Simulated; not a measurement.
Geometry (Å), basis def2-TZVPPD:
```xyz
2

Si     0.00000     0.00000    -1.11077
S      0.00000     0.00000     0.97192
```

Output of a run of the program:

```
Functional definition: HF
integrals: 0.02 GiB planned
256 factors; integrals over basis functions are off by at most 1.3e0 eV
278 factors; integrals over basis functions are off by at most 7.3e-1 eV
mean field: 0.15 GiB planned
mean field evaluation 1: about -18665.5327 eV, gradient 2.5e1 eV
mean field evaluation 2: about -18664.6234 eV, gradient 3.0e1 eV
mean field evaluation 4: about -18670.4575 eV, gradient 1.4e0 eV
mean field evaluation 8: about -18670.5258 eV, gradient 3.2e-1 eV
mean field evaluation 16: about -18671.0265 eV, gradient 2.0e0 eV
mean field evaluation 32: about -18670.5053 eV, gradient 1.2e0 eV
mean field evaluation 64: about -18670.2174 eV, gradient 1.0e1 eV
mean field evaluation 96: about -18670.8660 eV, gradient 4.4e0 eV
mean field evaluation 128: about -18671.5082 eV, gradient 8.3e-1 eV
mean field evaluation 160: about -18670.1349 eV, gradient 2.9e0 eV
mean field -18671.51977916 eV, -686.1656958735 hartree, gradient 3.6e-6 eV, S^2 0.764507; 19 other end points of the search recorded, 0 dependent functions left out
10 core orbitals not correlated
reference -18671.51977916 eV, -686.1656958735 hartree; 5, 4 occupied and 84, 85 virtual orbitals, 278 factors
second order -5.65105438 eV of doubles, -0.00000000 eV of singles
Total energy: -18677.17083354 eV, -686.3733682916 hartree
```

Write an input that produces this run.

Several could match; the one computed here: 
Input:
```yaml
crystal:
  periodic: [false, false, false]
  atoms:
    - {symbol: Si, position_ang: [-0.00000000, -0.00000000, -1.11076541]}
    - {symbol: S, position_ang: [0.00000000, 0.00000000, 0.97191974]}
basis:
  gaussian:
    orbitals: def2-TZVPPD.json
    fitting: {mean_field: def2-universal-jkfit, correlation: def2-TZVPPD-RIFIT.json}
total_charge: 1
magnetization: {spin_polarized: true, initial_magnetization: 1}
correlation: {method: mp2, electrons: outside_noble_gas}
```
A basis named .json is the Basis Set Exchange file of that set.
